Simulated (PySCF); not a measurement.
## Vibration and rotation of NaAt⁻

UHF-SCS-MP2 constants of NaAt⁻, ²Σ⁺ (doublet), unpaired electrons σ ↑ (Na aug-cc-pVDZ, At aug-cc-pVDZ-PP with ECP60; scalar-relativistic core potentials (PySCF 2.14); masses 22.9898 and 209.9871 u):

* ωe: 151.1 cm⁻¹
* ωexe: 0.911 cm⁻¹
* Be: 0.084845 cm⁻¹
* αe: 0.000661 cm⁻¹
* D (centrifugal): 1.07e-07 cm⁻¹

**Question.** Give the vibrational terms G(v) and spacings up to v = 6.

**Answer.** G(v) = ωe(v+½) − ωexe(v+½)².

```csv
v,G(v) (cm⁻¹),G(v) − G(v−1),Bv (cm⁻¹)
0,75.3,,0.08451
1,224.6,149.3,0.08385
2,372.1,147.5,0.08319
3,517.7,145.6,0.08253
4,661.5,143.8,0.08187
5,803.5,142.0,0.08121
6,943.7,140.2,0.08055
```

Correlated steps freeze 5 core orbitals. Spin–orbit coupling is left out. The state is the lowest determinant that a PBE0 search found; another state may lie lower at other levels.
